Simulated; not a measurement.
Lr87+, 16 electrons, occupied as [Ne] 3s2 3p4. Calculated with a radial shooting solver on a logarithmic mesh with Libxc functionals: Dirac Kohn-Sham, LB94 model potential, spin-unpolarised, spherical densities, finite nucleus; open shells fill j = l - 1/2 first; Fermi nuclear charge, rms radius 5.95 fm (estimated from 0.836 A^(1/3) + 0.57 fm).

Radial electron density D(r) = 4 pi r^2 rho(r):

r (bohr)   D(r) (e/bohr)
0.0006069          23.87
0.0006734          27.15
0.0007472          30.81
0.0008358          35.21
0.0009274          39.77
0.001037           45.21
0.001151           50.79
0.001277           56.89
0.001429           64.05
0.001585           71.25
0.001759           78.96
0.001967           87.80
0.002183           96.42
0.002422           105.4
0.002709           115.2
0.003006           124.4
0.003362           134.1
0.003731           142.7
0.00414            150.7
0.00463            158.2
0.005138           163.9
0.005701           168.0
0.006377           170.6
0.007075           171.1
0.007851           169.7
0.008781           166.2
0.009744           161.6
0.0109             155.7
0.01209            150.1
0.01342            145.3
0.01501            142.1
0.01665            141.6
0.01848            144.0
0.02067            150.0
0.02293            157.9
0.02565            167.4
0.02846            175.4
0.03158            180.2
0.03533            179.7
0.0392             172.6
0.04349            159.0
0.04865            138.9
0.05398            117.8
0.0599             97.93
0.067              81.32
0.07434            72.14
0.08315            68.53
0.09226            68.56
0.1024             68.48
0.1145             64.98
0.1271             57.18
0.141              45.76
0.1577             31.90
0.175              20.16
0.1942             11.19
0.2172             5.067
0.241              2.070
0.2695            0.6536
0.2991            0.1850
0.3318           0.04273
0.3712          0.006867
0.4118         0.0009731

D(r) has 3 maxima, at r = 0.00691, 0.0331, 0.0976 bohr, and minima at 0.0161, 0.0865 bohr, inside which lie 2.23, 10.92 electrons.

Time and hardware: the run behind this took 0.07 s on one thread (processor not recorded).
